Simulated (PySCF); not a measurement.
Precursor series Zn NH2-N(CH3)2. Isolated molecules, 0 K electronic values unless said otherwise. One relaxed conformer stands for each flexible species; it need not be the lowest.

The charge on the central atom (meta-Löwdin) from two functionals at the same geometries (PBE-D3(BJ)/def2-SVP), both in PySCF: PBE-D3(BJ)/def2-TZVP and TPSSh-D3(BJ)/def2-TZVP. 

```csv
species,TPSSh-D3(BJ)/def2-TZVP (e)
0 of 2 NH2 replaced by N(CH3)2 ([Zn(NH2)2]),1.12
1 of 2 NH2 replaced by N(CH3)2 ([Zn(NH2)(N(CH3)2)]),1.12
2 of 2 NH2 replaced by N(CH3)2 ([Zn(N(CH3)2)2]),1.12
```

Task: What does PBE-D3(BJ)/def2-TZVP give for each?

Result: 
- 0 of 2 NH2 replaced by N(CH3)2 ([Zn(NH2)2]): 1.07
- 1 of 2 NH2 replaced by N(CH3)2 ([Zn(NH2)(N(CH3)2)]): 1.07
- 2 of 2 NH2 replaced by N(CH3)2 ([Zn(N(CH3)2)2]): 1.08
Over these rows, drawn at random from the members with no instability flagged (it was tested for open shells, ions and some series alone), PBE minus TPSSh-D3(BJ): mean -0.05 e, from -0.05 e to -0.05 e.
